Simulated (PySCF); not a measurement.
Isomers of C11H12. The calculation used PBE0-D3(BJ)/def2-SVP geometry optimisation, gas phase (PySCF). Energies are electronic, without zero-point or thermal terms, for one conformer each. No frequencies were run at this level. Point groups hold within 0.08 Å.

Task: Order them by energy at this level, lowest first, and give relative energies in kcal/mol.
A. `[CH:1]#[C:2][C:3](=[CH2:4])[CH2:5][C:6](=[CH2:7])/[CH:8]=[CH:9]/[CH:10]=[CH2:11]` with C2–C3–C5–C6 -53°, C3–C5–C6–C7 109°, C5–C6–C8–C9 0°, C8–C9–C10–C11 -179°
B. `C=CC#C/C=C/C#CC(C)C`
C. `[CH2:1]=[C:2]([CH3:3])[C:4](=[CH2:5])[c:6]1[cH:7][cH:8][cH:9][cH:10][cH:11]1` with C1–C2–C4–C5 167°, C2–C4–C6–C7 125°
D. `[CH:1]#[C:2][CH2:3][CH2:4][CH2:5][c:6]1[cH:7][cH:8][cH:9][cH:10][cH:11]1` with C2–C3–C4–C5 -60°, C3–C4–C5–C6 -61°, C4–C5–C6–C7 -81° (5-phenyl-1-pentyne)
E. `[CH2:1]=[CH:2][C@H:3]([CH3:4])[c:5]1[cH:6][cH:7][c:8]2[c:9]([cH:10]1)[CH2:11]2` with C1–C2–C3–C4 -116°, C2–C3–C5–C6 -111°

Result: C (0.0), D (19.1), E (49.9), A (78.9), B (85.3).

As drawn, the lowest has an aromatic ring, which the highest lacks; the highest has a C≡C bond, which the lowest lacks.

```json
{"SMILES": "C=C(C)C(=C)c1ccccc1", "E (Eh)": "-425.56340", "E rel (kcal/mol)": "0.0", "dipole (D)": "0.26", "point group": "C1", "A, B, C (MHz)": "2449, 710.3, 620.0"}
{"SMILES": "C#CCCCc1ccccc1", "E (Eh)": "-425.53292", "E rel (kcal/mol)": "19.1", "dipole (D)": "0.64", "point group": "C1", "A, B, C (MHz)": "2142, 690.3, 584.8"}
{"SMILES": "C=C[C@H](C)c1ccc2c(c1)C2", "E (Eh)": "-425.48389", "E rel (kcal/mol)": "49.9", "dipole (D)": "0.30", "point group": "C1", "A, B, C (MHz)": "2312, 661.2, 631.6"}
{"SMILES": "C#CC(=C)CC(=C)/C=C/C=C", "E (Eh)": "-425.43772", "E rel (kcal/mol)": "78.9", "dipole (D)": "0.26", "point group": "C1", "A, B, C (MHz)": "1447, 684.4, 563.7"}
{"SMILES": "C=CC#C/C=C/C#CC(C)C", "E (Eh)": "-425.42742", "E rel (kcal/mol)": "85.3", "dipole (D)": "0.91", "point group": "C1", "A, B, C (MHz)": "5079, 256.4, 247.5"}
```

Cost: 5 timed runs behind this (PBE0-D3(BJ)/def2-SVP geometry optimisation; inputs of 23 atoms) needed 4.7 to 13 min of wall time each (median 6.8 min), on 1 to 2 threads of Intel Xeon at 2.5 GHz (where recorded). Some hosts were shared, so the times are rough.
